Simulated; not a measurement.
All-electron atom: the rubidium ion Rb25+ in [He] 2s2 2p5 3s2 4f1 (not the ground configuration). Method: scalar-relativistic Kohn-Sham, BLYP, spin-polarised, spherical densities, point nucleus; open shells are filled with parallel spins first (spin-orbit coupling, left out, can overturn this in heavy ions); computed with a radial shooting solver on a logarithmic mesh with Libxc functionals.

Local quantities along the radius. ELF = 1/(1 + alpha^2) is the electron localisation function; alpha = (tau - tau_W)/tau_unif compares the Pauli kinetic energy density with that of the uniform gas (summed over spins); 4 pi r^2 rho is in e/bohr. tau is taken from the large components.

| r (bohr) | ELF | alpha | 4 pi r^2 rho |
|---|---|---|---|
| 0.002442 | 1.000 | 0.01521 | 2.709 |
| 0.003079 | 1.000 | 0.01589 | 4.039 |
| 0.003914 | 1.000 | 0.01704 | 6.026 |
| 0.004936 | 1.000 | 0.01872 | 8.731 |
| 0.006225 | 1.000 | 0.02126 | 12.40 |
| 0.007851 | 0.999 | 0.02510 | 17.19 |
| 0.009981 | 0.999 | 0.03136 | 23.30 |
| 0.01259 | 0.998 | 0.04131 | 30.03 |
| 0.01587 | 0.997 | 0.05860 | 36.84 |
| 0.02002 | 0.992 | 0.09098 | 42.50 |
| 0.02525 | 0.976 | 0.1571 | 45.52 |
| 0.03209 | 0.912 | 0.3112 | 44.71 |
| 0.04047 | 0.701 | 0.6529 | 40.43 |
| 0.05104 | 0.378 | 1.284 | 35.25 |
| 0.06437 | 0.248 | 1.740 | 33.10 |
| 0.08183 | 0.378 | 1.284 | 36.73 |
| 0.1032 | 0.669 | 0.7035 | 43.45 |
| 0.1301 | 0.834 | 0.4457 | 46.06 |
| 0.1641 | 0.850 | 0.4205 | 38.75 |
| 0.2086 | 0.614 | 0.7927 | 23.88 |
| 0.2631 | 0.135 | 2.534 | 12.37 |
| 0.3318 | 0.109 | 2.865 | 8.591 |
| 0.4185 | 0.341 | 1.389 | 7.953 |
| 0.532 | 0.201 | 1.995 | 5.671 |
| 0.6709 | 0.055 | 4.126 | 2.945 |
| 0.8461 | 0.019 | 7.129 | 1.231 |
| 1.067 | 0.005 | 13.55 | 0.3646 |
| 1.356 | 0.001 | 41.81 | 0.05197 |
| 1.711 | 0.000 | 235.8 | 0.003066 |

On this mesh the ELF has minima near r = 0.064, 0.29 bohr, which separate the shells, and maxima near 0.15 (0.86), 0.42 (0.34).

Self-consistent cycle (total energy in hartree, residual of the potential): 1: -2465.925259, 3e+01; 2: -2469.668940, 2e+01; 3: -2472.792913, 2e-01; 4: -2472.798298, 1e-01; 5: -2472.797408, 5e-03; 6: -2472.797442, 3e-05; 7: -2472.797442, 1e-05; 8: -2472.797442, 7e-06; 9: -2472.797442, 4e-06; 10: -2472.797442, 2e-06; 11: -2472.797442, 8e-07; 12: -2472.797442, 6e-09.

The run behind this took 0.15 s of wall time on one thread of Arm Neoverse N1. The host was shared with other jobs.
